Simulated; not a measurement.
Reactions of `[Cl][GeH2][I]`.

Computed with an electronic-structure code on PBE0-D4/def2-TZVP structures; ΔE is electronic, products minus reactants. CBS: MP2 limit from def2 TZ/QZ plus the TZ coupled-cluster correction, frozen cores. This one scheme is used for every species. Double bonds are as drawn, so ΔE can hold a change between cis and trans. Elements past krypton have def2 core potentials. For Ge, I, Sn outer-core shells are correlated without core-valence functions, which leaves a few kJ/mol of doubt a bond. Scalar relativity is left out up to krypton. Each species was taken in one conformer, which may not be the lowest.

| reaction | HF/CBS(def2) (kcal/mol) |
| --- | --- |
| `[Cl][GeH2][I]` + `N=C(F)Cl` → `[F][GeH]([Cl])[I]` + `N=CCl` | -27.0 |
| `[Cl][GeH2][I]` + `[GeH3][c]1ccccc1` → `[Cl][GeH2][GeH3]` + `Ic1ccccc1` | 23.1 |
| `[Cl][GeH2][I]` + `BC[SiH2]Cl` → `B[CH2][GeH2][Cl]` + `Cl[SiH2]I` | 3.7 |
| `[Cl][GeH2][I]` + `COB[SiH3]` → `C[O][GeH2][I]` + `[SiH3]BCl` | 24.8 |
| `[Cl][GeH2][I]` + `CSCF` → `[CH3][GeH]([Cl])[I]` + `FCS` | -10.3 |
| `[Cl][GeH2][I]` + `[F][Al]1[CH2][SiH2]1` → `[GeH3][I]` + `[F][Al]1[CH2][SiH]1Cl` | -5.7 |
| `[Cl][GeH2][I]` + `C/N=C/S` → `S/C=[N]/[GeH2][Cl]` + `CI` | 14.1 |
| `[Cl][GeH2][I]` + `CCCCCCl` → `[CH3][GeH2][I]` + `ClCCCCCl` | 24.0 |
| `[Cl][GeH2][I]` + `[NH2][SnH2][F]` → `[NH2][GeH2][Cl]` + `[F][SnH2][I]` | -11.8 |
| `[Cl][GeH2][I]` + `F[C@H]1[SiH2][C@@H]1Cl` → `[F][GeH2][I]` + `Cl[C@@H]1[SiH2][C@H]1Cl` | -3.2 |

Q: Give the CCSD(T)/CBS values in the same order. (Best estimate.)

A: Computed: -26.7, 18.4, 0.9, 23.3, -12.0, -7.4, 11.3, 20.1, -10.0, -5.1 kcal/mol.

Largest T1 diagnostic: 0.014, for `COB[SiH3]`.

Wall times of runs on species here (5 to 17 atoms): PBE0-D4/def2-TZVP relaxation (31 runs), 3.8 to 74 s each on 2 to 4 threads, plus one NVIDIA H100 GPU for 4 of the runs; PBE0-D4/def2-TZVP vibrational analysis (28 runs), 13 s to 11 min each on 2 to 4 threads, plus one NVIDIA H100 GPU for 3 of the runs. They ran on various AMD EPYC, Arm Neoverse and Intel Xeon processors (where recorded). Some hosts and some GPUs were shared with other jobs. The program was a development build.
